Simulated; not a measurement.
Ideal-gas functions of CH2F2Zn, SMILES `F[CH2][Zn][F]` at 500 K and 1 bar, from a frequency run at PBE0-D4/def2-TZVP.

Molar mass 117.41 g/mol, point group Cs (symmetry number 1), electronic degeneracy 1, moments of inertia 17.261, 225.786, 239.89 u Å². Harmonic wavenumbers (cm⁻¹, unscaled): 106, 141, 258, 539, 691, 702, 1046, 1251, 1276, 1466, 3051, 3108.

Use S(trans) = R[1.5 ln M + 2.5 ln T − 1.1517]; rotational temperatures θ = 24.2544 K / I; S(rot) = R[ln(√π/σ · √(T³/θAθBθC)) + 1.5]; for each mode x = 1.438777 ν̃/T, S = R[x/(eˣ − 1) − ln(1 − e⁻ˣ)] and H = RT x/(eˣ − 1); 1 cm⁻¹ = 0.0119627 kJ/mol; R = 8.31446 J/(mol·K).

Q: By hand: the entropy, in J/(mol·K).

A: Translation 179.0. Rotation: θ = 1.4052, 0.1074, 0.1011 K, giving 112.1. Vibration, mode by mode: 18.22, 15.87, 10.98, 5.45, 3.85, 3.75, 1.72, 1.07, 1.01, 0.65, 0.01, 0.01, in all 62.6. Electronic 0.0. Sum 353.7 J/(mol·K).

Q: By hand: H − E and G − E in kJ/mol, counted from the electronic energy.

A: Zero-point energy ½ × 13635 × 0.0119627 = 81.6; thermal vibration 15.8; translation, rotation and pV give 4 RT = 16.6. H − E = 114.0 kJ/mol, and G − E = 114.0 − 500 × 353.7/1000 = -62.8 kJ/mol.

Vibration gives 18 % of the entropy, 34.1 J/(mol·K) of it from the modes under 150 cm⁻¹: soft modes count most, and the harmonic formula is weakest for them. The sum counts one conformer and one mirror image; others add a mixing term.

Wall times of runs on this molecule (6 atoms): PBE0-D4/def2-TZVP relaxation, 23 s; PBE0-D4/def2-TZVP vibrational analysis, 56 s. They ran on 2 threads of Arm Neoverse V1. The hosts were shared, so the times are rough. The program was a development build.
